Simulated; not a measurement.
Program: an electronic-structure code. Geometries: PBE0-D4/def2-TZVP. ΔE: electronic, gas phase. CBS: MP2 limit from def2 TZ/QZ plus the TZ coupled-cluster correction, frozen cores. This one scheme is used for every species. def2 core potentials past Kr. For I outer-core shells are correlated without core-valence functions, which leaves a few kJ/mol of doubt a bond. Each species was taken in one conformer, which may not be the lowest. Close contacts that the SMILES don't draw, and that count in the energies: I···B 2.66 Å in `BB(C)I`.

`BB(C)[SiH2]F` + `F[SiH2]I` → `BB(C)I` + `F[SiH2][SiH2]F`  (redistribution)

| species | CCSD(T)/CBS(def2) energy (Eh) |
| --- | --- |
| `BB(C)[SiH2]F` | -480.73883 |
| `F[SiH2]I` | -687.61044 |
| `BB(C)I` | -388.09126 |
| `F[SiH2][SiH2]F` | -780.25679 |

Question: Work out ΔE.

Answer: ΔE = (-388.09126) + (-780.25679) − (-480.73883) − (-687.61044) = 0.00122 Eh = +0.03 eV.

Largest T1 diagnostic among the species: 0.013.

In def2-TZVPP, CCSD(T) changes the Hartree–Fock value by −0.23 eV (the triples alone add −0.05 eV) and MP2 changes it by −0.24 eV. From PBE to PBE0 (25 % exact exchange), in def2-TZVPP and without D4, ΔE moves by +0.04 eV.

Wall times of runs on species here (5 to 12 atoms): PBE0-D4/def2-TZVPP single point (4 runs), 1.4 to 2.9 s each on 2 to 4 threads; PBE0-D4/def2-TZVP vibrational analysis (2 runs), 22 s to 1.8 min each on 2 threads. They ran on various AMD EPYC, Arm Neoverse and Intel Xeon processors (where recorded). Some hosts were shared, so the times are rough. The program was a development build.
